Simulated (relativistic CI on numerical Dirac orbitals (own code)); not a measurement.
**Level scheme of Cm LVIII**

Computed by Dirac-Coulomb-Breit CI, KLI orbitals optimised for each configuration, QED by a radiative potential, unscaled Slater integrals (own radial code, finite nucleus).

CI space (outside the closed core [Ar] 3d10): 4s2 4p6 4d3, 4s2 4p6 4d2 4f, 4s2 4p5 4d4, 4s2 4p5 4d3 4f, 4s 4p6 4d4, 4s 4p6 4d3 4f, 4s2 4p6 4d 4f 5s, 4s2 4p6 4d2 5s, 4s2 4p6 4d2 5p, 4s2 4p5 4d3 5s, 4p6 4d4 4f, 4s2 4p6 4d2 5f, 4s 4p6 4d2 4f 5s, 4s2 4p6 4d 5s 5p, 4s2 4p6 4d2 6s, 4s2 4p6 4d2 6p, 4s2 4p6 4d2 6f, 4s2 4p6 4d2 7p, 4s2 4p6 4d 4f2, 4s2 4p6 4f3, 4s2 4p5 4d 4f3, 4s 4p6 4d 4f3, 4s2 4p6 4f2 5s, 4p6 4d5, 4p5 4d6, 4p5 4d5 4f, 4s2 4p6 4d 5s2, 4s2 4p6 4f 5s2, 4s2 4p5 4d 4f 5s2, 4s 4p6 4d 4f 5s2. Double excitations out of closed p, d and f shells are left out; levels of such configurations are missing from the list, as are those of other unlisted configurations, and high levels can miss mixing partners. These lack a partner that the ground configuration has and come out too high: 4s2 4p6 4d2 5p, 4s2 4p5 4d3 5s, 4s2 4p6 4d2 5f, 4s2 4p6 4d2 6s, 4s2 4p6 4d2 6p.

The lowest level is 4s2 4p6 4d3 2D_3/2, with 42 % of that term; Hund's rules for 4s2 4p6 4d3 give 4F with J = 3/2, of which the calculation keeps J, while another term leads.

| No. | Configuration | Term | J | E (10³ cm⁻¹) | % | Landé g | jj configuration (%) |
| --- | --- | --- | --- | --- | --- | --- | --- |
| 1 | 4s2 4p6 4d3 | 2D | 3/2 | 0.0 | 42 | 0.751 | 4d3/2^3 (99) |
| 2 | 4s2 4p6 4d3 | 4F | 5/2 | 547.4 | 78 | 1.059 | 4d3/2^2 4d5/2 (99) |
| 3 | 4s2 4p6 4d3 | 4P | 3/2 | 573.5 | 38 | 1.156 | 4d3/2^2 4d5/2 (99) |
| 4 | 4s2 4p6 4d3 | 2H | 9/2 | 596.6 | 49 | 1.024 | 4d3/2^2 4d5/2 (99) |
| 5 | 4s2 4p6 4d3 | 2G | 7/2 | 599.0 | 50 | 1.030 | 4d3/2^2 4d5/2 (98) |
| 6 | 4s2 4p6 4d3 | 4P | 1/2 | 600.6 | 56 | 1.781 | 4d3/2^2 4d5/2 (99) |
| 7 | 4s2 4p6 4d3 | 2D | 5/2 | 714.7 | 50 | 1.206 | 4d3/2^2 4d5/2 (98) |
| 8 | 4s2 4p6 4d3 | 4F | 7/2 | 1137.2 | 71 | 1.137 | 4d3/2 4d5/2^2 (99) |
| 9 | 4s2 4p6 4d3 | 4F | 9/2 | 1162.6 | 48 | 1.129 | 4d3/2 4d5/2^2 (99) |
| 10 | 4s2 4p6 4d3 | 4P | 3/2 | 1183.6 | 40 | 1.098 | 4d3/2 4d5/2^2 (99) |
| 11 | 4s2 4p6 4d3 | 4P | 5/2 | 1198.7 | 47 | 1.330 | 4d3/2 4d5/2^2 (98) |
| 12 | 4s2 4p6 4d3 | 2P | 1/2 | 1198.9 | 56 | 1.539 | 4d3/2 4d5/2^2 (99) |
| 13 | 4s2 4p6 4d3 | 2H | 11/2 | 1207.2 | 99 | 1.082 | 4d3/2 4d5/2^2 (99) |
| 14 | 4s2 4p6 4d3 | 2F | 7/2 | 1247.4 | 74 | 1.076 | 4d3/2 4d5/2^2 (99) |
| 15 | 4s2 4p6 4d3 | 2F | 5/2 | 1248.5 | 44 | 1.073 | 4d3/2 4d5/2^2 (99) |
| 16 | 4s2 4p6 4d3 | 2D | 3/2 | 1348.8 | 84 | 0.849 | 4d3/2 4d5/2^2 (98) |
| 17 | 4s2 4p6 4d3 | 2G | 9/2 | 1753.0 | 47 | 1.174 | 4d5/2^3 (99) |
| 18 | 4s2 4p6 4d3 | 2P | 3/2 | 1815.6 | 45 | 1.168 | 4d5/2^3 (99) |
| 19 | 4s2 4p6 4d3 | 2D | 5/2 | 1865.1 | 57 | 1.175 | 4d5/2^3 (98) |
| 20 | 4p5 4d4(3P) | 4P° | 3/2 | 2008.4 | 20 | 1.399 | 4p3/2^3 4d3/2^4 (97) |
| 21 | 4p5 4d4(3P) | 4D° | 5/2 | 2516.7 | 28 | 1.467 | 4p3/2^3 4d3/2^3 4d5/2 (97) |
| 22 | 4p5 4d4(5D) | 4P° | 1/2 | 2560.9 | 27 | 1.713 | 4p3/2^3 4d3/2^3 4d5/2 (98) |
| 23 | 4p5 4d4(1D) | 2F° | 7/2 | 2567.7 | 23 | 1.227 | 4p3/2^3 4d3/2^3 4d5/2 (96) |
| 24 | 4p5 4d4(3P) | 2D° | 3/2 | 2568.9 | 26 | 1.292 | 4p3/2^3 4d3/2^3 4d5/2 (98) |
| 25 | 4p5 4d4(3F) | 4F° | 9/2 | 2570.6 | 27 | 1.186 | 4p3/2^3 4d3/2^3 4d5/2 (97) |
| 26 | 4p5 4d4(3F) | 4G° | 11/2 | 2597.6 | 30 | 1.139 | 4p3/2^3 4d3/2^3 4d5/2 (98) |
| 27 | 4p5 4d4(1G) | 2G° | 7/2 | 2607.9 | 22 | 1.094 | 4p3/2^3 4d3/2^3 4d5/2 (96) |
| 28 | 4p5 4d4(1G) | 2F° | 5/2 | 2632.6 | 23 | 1.038 | 4p3/2^3 4d3/2^3 4d5/2 (96) |
| 29 | 4p5 4d4(3F) | 4D° | 3/2 | 2655.7 | 22 | 1.388 | 4p3/2^3 4d3/2^3 4d5/2 (95) |
| 30 | 4p5 4d4(3F) | 4D° | 5/2 | 2670.6 | 23 | 1.213 | 4p3/2^3 4d3/2^3 4d5/2 (95) |
| 31 | 4p5 4d4(3F) | 2G° | 9/2 | 2688.2 | 32 | 1.116 | 4p3/2^3 4d3/2^3 4d5/2 (98) |
| 32 | 4p5 4d4(3D) | 2F° | 7/2 | 2703.2 | 24 | 1.134 | 4p3/2^3 4d3/2^3 4d5/2 (97) |
| 33 | 4p5 4d4(1G) | 2F° | 5/2 | 2711.8 | 27 | 0.877 | 4p3/2^3 4d3/2^3 4d5/2 (71) |
| 34 | 4p5 4d4(1F) | 2D° | 3/2 | 2757.3 | 27 | 0.818 | 4p3/2^3 4d3/2^3 4d5/2 (65) |
| 35 | 4p5 4d4(5D) | 4D° | 1/2 | 2762.0 | 26 | 0.748 | 4p3/2^3 4d3/2^3 4d5/2 (68) |
| 36 | 4d2(3F) 4f | 4H° | 7/2 | 2877.8 | 45 | 0.817 | 4d3/2^2 4f5/2 (98) |
| 37 | 4d2(3F) 4f | 4I° | 9/2 | 2886.6 | 57 | 0.815 | 4d3/2^2 4f5/2 (98) |
| 38 | 4d2(1D) 4f | 2P° | 1/2 | 3012.0 | 32 | 0.738 | 4d3/2^2 4f5/2 (68) |
| 39 | 4d2(1S) 4f | 2F° | 5/2 | 3036.5 | 38 | 0.870 | 4d3/2^2 4f5/2 (94) |
| 40 | 4p5 4d4(5D) | 6D° | 7/2 | 3060.2 | 16 | 1.184 | 4p3/2^3 4d3/2^2 4d5/2^2 (60) |
| 41 | 4p5 4d4(5D) | 6D° | 3/2 | 3079.5 | 17 | 1.517 | 4p3/2^3 4d3/2^2 4d5/2^2 (61) |
| 42 | 4d2(3F) 4f | 4F° | 5/2 | 3083.6 | 15 | 1.183 | 4d3/2^2 4f7/2 (54) |
| 43 | 4p5 4d4(5D) | 6D° | 9/2 | 3086.7 | 27 | 1.239 | 4p3/2^3 4d3/2^2 4d5/2^2 (93) |
| 44 | 4p5 4d4(3P) | 4D° | 7/2 | 3094.0 | 20 | 1.307 | 4p3/2^3 4d3/2^2 4d5/2^2 (73) |
| 45 | 4d2(3F) 4f | 4I° | 11/2 | 3101.3 | 18 | 1.058 | 4d3/2^2 4f7/2 (57) |

Energies count from the lowest computed level; ° marks odd parity. Percentages are summed over parent terms; the parents shown are those of the largest component, closed shells are left out there. Filled j subshells are mostly left out of the jj labels.

The mean weight of the leading LS term, summed over parents, in these 45 levels is 39 %, and that of the leading jj configuration (from the same eigenvectors) 91 %, so jj coupling describes them better and the LS labels are nominal.

At this charge energies of transitions that change n are usually good to better than 1 %, and those within a shell (Δn = 0) to a few per cent.

LS names give the leading component of a level, which can be under half, so a name can repeat, a term be missing and a line seem to break the LS rules.

Cost: the calculation behind this took 9.1 s of wall time on one thread of Intel Xeon 6975P-C (Granite Rapids). The host was shared with other jobs.
